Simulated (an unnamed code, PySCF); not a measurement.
HI, charge -1, doublet, at the geometry of the source list (a state made from the parent by changing its charge; the spin is typed, not shown lowest) (core potentials on I) (a gas-phase anion, which may not be bound at this level), with bond 1-2 at 1.8 times its length. Base run: CASSCF(5,7)/def2-SVP (PySCF).

The PySCF input:
```python
from pyscf import gto, scf, mcscf
import numpy

mol = gto.Mole()
mol.atom = '''
    I     2.04334000   -0.04186000    0.02184000
    H    -0.78590000    0.01610000   -0.00840000
'''
mol.basis = 'def2-svp'
mol.ecp = {'I': 'def2-svp'}
mol.charge = -1
mol.spin = 1
mol.verbose = 4
mol.build()

mf = scf.ROHF(mol)
mf.kernel()
mc = mcscf.CASSCF(mf, 7, 5)
mc.fix_spin_(ss=0.75)
mc.kernel()
occ = numpy.linalg.eigvalsh(mc.fcisolver.make_rdm1(mc.ci, mc.ncas, mc.nelecas))[::-1]
ss = mc.fcisolver.spin_square(mc.ci, mc.ncas, mc.nelecas)[0]
print('natural occupations', occ.round(4), ' <S^2>', round(ss, 4))
```

Programs used: unnamed code, PySCF; a row that names a program was run with it.

Variants of this job, named by their change:

```json
[
 {"change": "base", "ΔE vs base (kcal/mol)": "0.000", "natural occupations": "1.99 1.99 1.00 0.01 0.01 0.00 0.00", "<S^2> of the state": "0.75"},
 {"change": "code = unnamed", "ΔE vs base (kcal/mol)": "-10.74", "natural occupations": "-", "<S^2> of the state": "-"},
 {"change": "active space = 9 electrons, 7 orbitals", "ΔE vs base (kcal/mol)": "-5.61", "natural occupations": "2.00 2.00 1.99 1.99 1.00 0.01 0.01", "<S^2> of the state": "0.75"},
 {"change": "orbitals = fixed (CASCI); correction = SC-NEVPT2", "ΔE vs base (kcal/mol)": "-76.5", "natural occupations": "1.99 1.99 1.00 0.01 0.01 0.00 0.00", "<S^2> of the state": "0.75"},
 {"change": "active space = 7 electrons, 9 orbitals", "ΔE vs base (kcal/mol)": "…", "natural occupations": "…", "<S^2> of the state": "0.75"},
 {"change": "code = unnamed; correction = SC-NEVPT2, all electrons", "ΔE vs base (kcal/mol)": "-77.8", "natural occupations": "-", "<S^2> of the state": "-"},
 {"change": "solver = newton", "ΔE vs base (kcal/mol)": "-10.74", "natural occupations": "1.98 1.98 1.00 0.01 0.01 0.01 0.00", "<S^2> of the state": "0.75"},
 {"change": "orbitals = fixed (CASCI)", "ΔE vs base (kcal/mol)": "…", "natural occupations": "1.99 1.99 1.00 0.01 0.01 0.00 0.00", "<S^2> of the state": "0.75"},
 {"change": "state_average = 2 states", "ΔE vs base (kcal/mol)": "0.075", "natural occupations": "-", "<S^2> of the state": "-"},
 {"change": "active space = 7 electrons, 7 orbitals", "ΔE vs base (kcal/mol)": "…", "natural occupations": "…", "<S^2> of the state": "0.75"},
 {"change": "conv_tol = 1e-5", "ΔE vs base (kcal/mol)": "0.001", "natural occupations": "1.99 1.99 1.00 0.01 0.01 0.00 0.00", "<S^2> of the state": "0.75"}
]
```

Q: Fill in the missing entries.

A: 
- active space = 7 electrons, 9 orbitals, ΔE vs base (kcal/mol): -35.24
- active space = 7 electrons, 9 orbitals, natural occupations: 1.98 1.97 1.97 1.00 0.02 0.02 0.02 0.02 0.02
- orbitals = fixed (CASCI), ΔE vs base (kcal/mol): 2.08
- active space = 7 electrons, 7 orbitals, ΔE vs base (kcal/mol): -13.08
- active space = 7 electrons, 7 orbitals, natural occupations: 1.99 1.99 1.98 1.00 0.01 0.01 0.01

Active orbitals are taken around the Fermi level unless the row says otherwise; CASSCF can end in different local minima, and two programs can end on different orbitals. Here the base run stopped on a higher solution: the Newton solver and the unnamed code both end 10.74 kcal/mol lower with the same numbers of active electrons and orbitals, and every ΔE is measured from that higher solution. State-averaged rows give the lowest state.

Open shells are given as the SCF converged; they aren't shown to be the lowest states, and a large step between rows can be another state.

The unnamed code warned in this series: other orbitals give a lower active-space energy.

A gas-phase anion may not be bound at this level; its values then depend on the basis.
